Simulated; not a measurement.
C₂H₆BN (`BN=CC`) at its PBE0-D4/def2-TZVP geometry, where that method's forces vanish. The species carries charge 0 and has multiplicity 1.

| atom | x (Å) | y (Å) | z (Å) |
| --- | --- | --- | --- |
| B1 | 1.445 | -1.508 | 0.120 |
| N2 | 0.709 | -0.382 | 0.255 |
| C3 | 0.022 | 0.647 | 0.368 |
| C4 | -1.269 | 0.886 | -0.344 |
| H5 | 2.281 | -1.554 | -0.737 |
| H6 | 1.239 | -2.427 | 0.861 |
| H7 | 0.366 | 1.450 | 1.031 |
| H8 | -1.194 | 1.786 | -0.962 |
| H9 | -1.531 | 0.036 | -0.973 |
| H10 | -2.069 | 1.065 | 0.380 |

Task: For each bond, give half the difference of the two atoms' forces along it (eV/Å; positive pushes the atoms apart) under PBE-D4, r2SCAN-D4, B3LYP-D4, ωB97M-V in def2-TZVPP. (An estimate is asked.)

Result: the program gave:
```csv
bond,length (Å),PBE-D4,r2SCAN-D4,B3LYP-D4,ωB97M-V
B1–N2,1.352,-0.30,-0.15,0.04,0.33
B1–H5,1.198,0.04,-0.02,-0.10,-0.19
B1–H6,1.198,0.04,-0.02,-0.10,-0.19
N2–C3,1.243,0.68,0.30,0.08,-0.07
C3–C4,1.493,-0.19,0.00,0.16,0.21
C3–H7,1.097,-0.04,-0.09,-0.13,-0.17
C4–H8,1.094,0.11,-0.02,-0.06,-0.10
C4–H9,1.089,0.11,-0.04,-0.05,-0.08
C4–H10,1.094,0.11,-0.02,-0.06,-0.10
```

B3LYP here is the variant with VWN-RPA as its local correlation; programs differ in this.

Wall times of runs on this molecule (10 atoms): PBE0-D4/def2-TZVPP single point, 2 s; B3LYP-D4/def2-TZVPP single point, 3.6 s; wB97M-V/def2-TZVPP single point, 9 s; PBE0-D4/def2-TZVP vibrational analysis, 1.7 min. They ran on 2 threads of Arm Neoverse V2. The hosts were shared, so the times are rough. The program was a development build.
